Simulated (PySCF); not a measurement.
## Finite-field polarisability of Os(2+) (osmium, charge +2)

[Xe] 4f14 5d6, high-spin 5D determinant. Calculation: PySCF 2.14, in ANO-RCC-VTZP; the spin-free X2C one-electron Hamiltonian (Gaussian nucleus). Frozen: [Xe] 4f14. Energy changes in a uniform field (μhartree):

```
axis  F (au)        HF       MP2      CCSD   CCSD(T)
   x  0.0046   -98.801  -101.623  -103.313  -104.306
   x  0.0092  -395.323  -406.620  -413.388  -417.366
   z  0.0048   -98.756   -99.951  -102.226  -103.261
   z  0.0096  -395.237  -400.019  -409.142  -413.291
```

By symmetry the remaining axis equals x.

**Question.** Derive α along x at CCSD(T) from the two fields.

**Answer.** With ΔE = −αF²/2 − γF⁴/24, α = −(16 ΔE(F) − ΔE(2F))/(6F²) = 9.858 bohr³.

**Question.** And the mean polarisability at each level?

**Answer.** The components xx, yy, zz at CCSD(T) are 9.858, 9.858, 8.962, the third axis being equal by symmetry to one of the two computed. Means: HF 9.082, MP2 9.294, CCSD 9.467, CCSD(T) 9.559 bohr³.

Spin-orbit coupling, absent here, splits the open shell strongly.

The basis has no added diffuse functions, which lowers α.
